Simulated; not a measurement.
Consider the ligand exchange at the Sn–S bond: `C[S][Sn][F]` + NH₃ → `[NH2][Sn][F]` + CH₃SH.

Computed with an electronic-structure code on PBE0-D4/def2-TZVP structures; ΔE is electronic, products minus reactants. CCSD(T)/CBS adds triple-zeta CCSD(T) − MP2 to the extrapolated MP2 energy (def2 sets, frozen cores). This one scheme is used for every species. Functionals use def2-TZVPP. B3LYP here is the variant with VWN-RPA as its local correlation; programs differ in this. Elements past krypton have def2 core potentials. For Sn outer-core shells are correlated without core-valence functions, which leaves a few kJ/mol of doubt a bond. Each species was taken in one conformer, which may not be the lowest.

`C[S][Sn][F]`:

Z-matrix (Å, degrees):
```
C
S 1 1.816
H 1 1.089 2 111.0
H 1 1.089 2 108.4 3 120.7
H 1 1.089 2 108.4 3 -120.7
Sn 2 2.412 1 105.0 3 -0.2
F 6 1.956 2 95.9 1 0.0
```

NH₃:

Cartesian coordinates in Å:
```
N 0.105 0.163 -0.205
H -0.707 0.583 0.231
H -0.181 -0.743 -0.555
H 0.783 -0.002 0.529
```

`[NH2][Sn][F]`:

```xyz
5

N    -0.577   -0.262    0.325
Sn    0.330    1.382   -0.375
F     1.875    0.354   -0.979
H    -1.478   -0.299    0.775
H    -0.150   -1.175    0.255
```

CH₃SH:

Z-matrix (Å, degrees):
```
C
S 1 1.806
H 1 1.089 2 111.5
H 1 1.089 2 111.5 3 -123.8
H 1 1.090 2 106.2 3 118.1
H 2 1.342 1 97.1 3 61.9
```

```csv
level,ΔE (kJ/mol)
B97M-V,60.1
B3LYP-D4,59.5
B3LYP,53.5
CCSD(T)/def2-TZVPP,51.2
```

Task: What does CCSD(T)/CBS give? (Estimate.)

Result: Computed: +55.4 kJ/mol. The listed levels differ from it by 4.7, 4.1, -1.9, -4.2 kJ/mol.

Largest T1 diagnostic among the species: 0.017.

Leaving LDA and LC-ωPBE aside and taking each functional with its dispersion term where it has one, the values, not all of them listed here, spread over 15.0 kJ/mol, from ωB97X-V to PBE-D4. From BLYP to BHLYP (50 % exact exchange), in def2-TZVPP and without D4, ΔE moves by −3.0 kJ/mol.

CCSD(T)/CBS has its own doubt, a few kJ/mol and more with outer-core shells, so smaller differences from it don't rank the levels.

Wall-clock times of runs on species here (4 to 7 atoms): LC-wPBE/def2-TZVPP single point (2 runs), 0.4 to 0.75 s each; B3LYP-D4/def2-TZVPP single point (4 runs), 0.5 to 6 s each; PBE-D4/def2-TZVPP single point (4 runs), 0.4 to 3.1 s each; wB97X-V/def2-TZVPP single point (4 runs), 0.9 to 11 s each; CCSD(T)/def2-TZVPP single point (4 runs), 1.4 s to 2.5 min each; PBE0-D4/def2-TZVP vibrational analysis (4 runs), 7.5 s to 2.3 min each. They ran on 2 to 4 threads of AMD EPYC 7R13 or Intel Xeon 6975P-C (where recorded). Some hosts were shared, so the times are rough. The program was a development build.
